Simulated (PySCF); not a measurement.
B(H)3(PH3) (BH6P), SMILES B.P (of its parts, which are bonded in the computed structure), neutral, multiplicity 1. Atoms are numbered in the order given.

```xyz
8

B      0.0000     0.0000     1.3790
H     -1.0142     0.5855     1.6651
H      0.0000    -1.1711     1.6651
H      1.0142     0.5855     1.6651
P      0.0000     0.0000    -0.5507
H     -1.0758    -0.6211    -1.2100
H      1.0758    -0.6211    -1.2100
H      0.0000     1.2422    -1.2100
```

Geometry: B3LYP-D3(BJ)/def2-TZVP. The isomer is the one that the SMILES or the coordinates give; other isomers of the formula were not compared.

Level of theory: PySCF with TDA-PBE/def2-SVPD.

Vertical excitations; the highest root listed may be one member of a degenerate set. The molecule is in vacuum. State labels are in the subgroup Cs.

Estimate the UV-visible absorptions. (An estimate is asked for; the answer gives what the named calculation found.)


```tsv
state	symmetry	energy (eV)	λ (nm)	f	main pairs
S1	A'	6.67	186	0.001	HOMO−1→LUMO (degenerate set)
S2	A"	6.67	186	0.001	HOMO→LUMO (degenerate set)
S3	A"	6.83	181	0.000	HOMO−1→LUMO+1 50 %, HOMO→LUMO+2 50 %
S4	A'	6.95	178	0.002	HOMO−1→LUMO+2, HOMO→LUMO+1 (degenerate set)
S5	A"	6.95	178	0.002	HOMO→LUMO+2, HOMO−1→LUMO+1 (degenerate set)
S6	A'	7.14	174	0.002	HOMO−2→LUMO 59 %, HOMO→LUMO+1 20 %, HOMO−1→LUMO+2 20 %
S7	A"	7.48	166	0.052	HOMO→LUMO+3 (degenerate set)
S8	A'	7.48	166	0.052	HOMO−1→LUMO+3 (degenerate set)
S9	A'	7.54	164	0.108	HOMO−2→LUMO 38 %, HOMO−1→LUMO+2 22 %, HOMO→LUMO+1 22 %, HOMO−2→LUMO+3 13 %
S10	A"	7.70	161	0.011	HOMO−2→LUMO+1 89 %
T1	A'	6.54	190	0	HOMO−1→LUMO (degenerate set)
T2	A"	6.54	190	0	HOMO→LUMO (degenerate set)
T3	A'	6.57	189	0	HOMO→LUMO+1 49 %, HOMO−1→LUMO+2 49 %
T4	A"	6.70	185	0	HOMO→LUMO+2 45 %, HOMO−1→LUMO+1 45 %, HOMO→LUMO 9 %
```
Triplets are in the Tamm–Dancoff approximation.
